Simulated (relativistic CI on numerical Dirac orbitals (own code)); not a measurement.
Calculated at this level of theory: Dirac-Coulomb-Breit CI, separate exchange-only KLI orbitals for each configuration, model QED (radiative potential, 1s self-energy scaled to tabulated hydrogen-like ionisation energies), unscaled Slater integrals (own radial code, finite nucleus).

Configuration list (outside the closed core [Ar]): 3d¹⁰4s², 3d¹⁰4s4p, 3d¹⁰4p², 3d¹⁰4s4d, 3d¹⁰4s4f, 3d¹⁰4d², 3d¹⁰4p4d, 3d¹⁰4f², 3d¹⁰4p4f, 3d¹⁰4d4f, 3d¹⁰4s5s, 3d¹⁰4s5p, 3d¹⁰4s5d, 3d¹⁰4s5f, 3d¹⁰4s5g, 3d¹⁰4s6s, 3d¹⁰4s6p, 3d¹⁰4s6d, 3d⁹4s²4p, 3d¹⁰4s6f, 3d¹⁰4s7s, 3d⁹4s²4d, 3d⁹4s²4f, 3d⁹4s²5s, 3d⁹4s²5p, 3d⁹4s²5d. Double excitations out of closed p, d and f shells are left out; levels of such configurations are missing from the list, as are those of other unlisted configurations, and high levels can miss mixing partners. These lack a partner that the ground configuration has and come out too high: 3d⁹4s²4p, 3d⁹4s²4d, 3d⁹4s²4f, 3d⁹4s²5s, 3d⁹4s²5p.

At this charge energies of transitions that change n are usually good to better than 1 %, and those within a shell (Δn = 0) to a few per cent.

Outline of the computed level scheme of Fm LXXI. Lowest level of each configuration: 3d¹⁰4s² ¹S0 at 0.00 eV; 3d¹⁰4s4p ³P°0 at 153.28 eV; 3d¹⁰4p² ³P0 at 347.97 eV; 3d¹⁰4s4d ³D1 at 914.17 eV; 3d¹⁰4p4d ³F°2 at 1075.17 eV; 3d¹⁰4s4f ³F°2 at 1272.83 eV; 3d¹⁰4p4f ³G3 at 1441.40 eV; 3d¹⁰4d² ³F2 at 1839.60 eV.

Some strong electric-dipole decays among the lowest 45 levels: 3d¹⁰4d² ³P0 → 3d¹⁰4p4d ³D°1 (1.8e+13 s⁻¹); 3d¹⁰4p² ¹S0 → 3d¹⁰4s4p ¹P°1 (1.4e+13 s⁻¹); 3d¹⁰4p4d ³D°1 → 3d¹⁰4p² ³P0 (1.3e+13 s⁻¹); 3d¹⁰4s4d ³D2 → 3d¹⁰4s4p ³P°1 (1.2e+13 s⁻¹); 3d¹⁰4p4d ³F°3 → 3d¹⁰4s4d ³D2 (1.0e+13 s⁻¹); 3d¹⁰4s4p ¹P°1 → 3d¹⁰4s² ¹S0 (1.0e+13 s⁻¹); 3d¹⁰4d² ³F2 → 3d¹⁰4p4d ³F°2 (9.3e+12 s⁻¹); 3d¹⁰4d² ³P1 → 3d¹⁰4p4d ³P°2 (9.3e+12 s⁻¹).

LS names give the leading component of a level, which can be under half, so a name can repeat, a term be missing and a line seem to break the LS rules.

Timing: the calculation behind this took 2.5 s (wall time) on one thread of Intel Xeon Platinum 8223CL (Skylake/Cascade Lake). The host was shared with other jobs, which can slow a run.
